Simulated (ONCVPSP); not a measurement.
## PBE ONCV dataset for actinium (Ac), scalar-relativistic all-electron reference.

Ac (Z = 89), optimised norm-conserving Vanderbilt (ONCV), made with ONCVPSP 4.0.1 (PBE, scalar-relativistic). Core [Xe] 4f14, reference 5d10 6s2 6p6 6d1 7s2. Waves: 6s+7s: rc 2.35 bohr, ncon 4, nbas 7, qcut 6.3 1/bohr, 2 projectors; 6p: rc 2.65 bohr, ncon 4, nbas 8, qcut 5.7 1/bohr, 1 projector; 5d+6d: rc 1.85 bohr, ncon 3, nbas 8, qcut 9.3 1/bohr, 3 projectors, debl 1.1 Ha; f scattering state at 0.09 Ha: rc 2.15 bohr, ncon 4, nbas 7, qcut 4.4 1/bohr, 1 projector. Local part: polynomial inside 1.50 bohr (lpopt 5, dvloc0 0 Ha). Core correction: Teter function, fcfact 6, rcfact 1.15.

All-electron outer shells of the reference configuration (PBE, scalar-relativistic, ld1.x):

| shell | level (eV) | outermost node (bohr) | outermost maximum (bohr) |
| --- | --- | --- | --- |
| 5p | -175.13 | 0.43 | 0.75 |
| 5d | -80.13 | 0.45 | 0.86 |
| 6s | -40.59 | 0.84 | 1.45 |
| 6p | -20.12 | 0.95 | 1.75 |
| 7s | -3.94 | 1.90 | 3.76 |
| 6d | -2.25 | 1.17 | 2.65 |

(1) Does this generation succeed?

Answers

(1) No. ONCVPSP 4.0.1 stopped with "ERROR pspot: first pseudo wave function has node, program will stop": the optimised pseudo-wave of the first projector has a node, so the radial equation cannot be inverted for a potential. It happened in the s channel.

The ONCVPSP run behind this lasted 0.35 s of wall time on one thread (processor not recorded).
